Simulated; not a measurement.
Reactions of AlClH4N2, SMILES `[NH2][Al]([NH2])[Cl]`.

Gas-phase electronic energies from the program, PBE0-D4/def2-TZVP geometries. CCSD(T)/CBS is the MP2 limit (def2-TZVPP, def2-QZVPP) plus CCSD(T) − MP2 in def2-TZVPP, frozen cores. This one scheme is used for every species. DFT in def2-TZVPP. B3LYP here is the variant with VWN-RPA as its local correlation; programs differ in this. For Br, Ge, Se outer-core shells are correlated without core-valence functions, which leaves a few kJ/mol of doubt a bond. Scalar relativity is left out up to krypton. Each species was taken in one conformer, which may not be the lowest.

```json
{"reaction": "`[NH2][Al]([NH2])[Cl]` + `C[SiH3]` → `[NH2][Al]([Cl])[CH2][SiH3]` + NH₃", "CCSD(T)/CBS(def2) (kJ/mol)": "70"}
{"reaction": "`[NH2][Al]([NH2])[Cl]` + H₂S → `[NH2][Al]([SH])[Cl]` + NH₃", "CCSD(T)/CBS(def2) (kJ/mol)": "-24"}
{"reaction": "`[NH2][Al]([NH2])[Cl]` + `CC[SiH3]` → `[NH2][Al]([Cl])[CH2][SiH3]` + CH₃NH₂", "CCSD(T)/CBS(def2) (kJ/mol)": "?"}
{"reaction": "`[NH2][Al]([NH2])[Cl]` + HBr → `[NH2][Al]([NH2])[Br]` + HCl", "CCSD(T)/CBS(def2) (kJ/mol)": "-1"}
{"reaction": "`[NH2][Al]([NH2])[Cl]` + `C[CH]([AlH2])CCl` → `[NH2][Al]([Cl])[Cl]` + `C[CH]([AlH2])CN`", "CCSD(T)/CBS(def2) (kJ/mol)": "?"}
{"reaction": "`[NH2][Al]([NH2])[Cl]` + `[CH3][AlH][GeH2][CH3]` → `[CH3][Al]([NH2])[NH2]` + `[CH3][GeH2][AlH][Cl]`", "CCSD(T)/CBS(def2) (kJ/mol)": "-6"}
{"reaction": "`[NH2][Al]([NH2])[Cl]` + `OC[SiH2][SeH]` → `[NH2][Al]([NH2])[OH]` + `ClC[SiH2][SeH]`", "CCSD(T)/CBS(def2) (kJ/mol)": "-8"}
{"reaction": "`[NH2][Al]([NH2])[Cl]` + CH₃OH → `C[O][Al]([NH2])[Cl]` + NH₃", "CCSD(T)/CBS(def2) (kJ/mol)": "-45"}
{"reaction": "`[NH2][Al]([NH2])[Cl]` + H₂ → `[NH2][AlH][Cl]` + NH₃", "CCSD(T)/CBS(def2) (kJ/mol)": "?"}
{"reaction": "`[NH2][Al]([NH2])[Cl]` + `[SiH3][SiH2]BS` → `[NH2][Al]([NH2])[SiH2][SiH3]` + `SBCl`", "CCSD(T)/CBS(def2) (kJ/mol)": "66"}
```

Problem. Fill in the missing values. (Best estimate.)

Solution. The calculation gave: `[NH2][Al]([NH2])[Cl]` + `CC[SiH3]` → `[NH2][Al]([Cl])[CH2][SiH3]` + CH₃NH₂: +102.6 kJ/mol; `[NH2][Al]([NH2])[Cl]` + `C[CH]([AlH2])CCl` → `[NH2][Al]([Cl])[Cl]` + `C[CH]([AlH2])CN`: -49.2 kJ/mol; `[NH2][Al]([NH2])[Cl]` + H₂ → `[NH2][AlH][Cl]` + NH₃: +65.9 kJ/mol.

Largest T1 diagnostic: 0.016, for `[SiH3][SiH2]BS`.

Wall times of runs on species here (2 to 15 atoms): PBE0-D4/def2-TZVPP single point (27 runs), 0.05 to 4.8 s each on 2 to 4 threads; PBE0-D4/def2-TZVP relaxation (27 runs), 0.15 to 78 s each on 2 to 4 threads; MP2/def2-QZVPP single point (18 runs), 4.4 to 47 s each on 2 to 4 threads; CCSD(T)/def2-TZVPP single point (27 runs), 0.1 s to 14 min each on 2 to 4 threads, plus one NVIDIA H100 GPU for one of the runs. They ran on various AMD EPYC, Arm Neoverse and Intel Xeon processors (where recorded). Some hosts and some GPUs were shared with other jobs. The program was a development build.
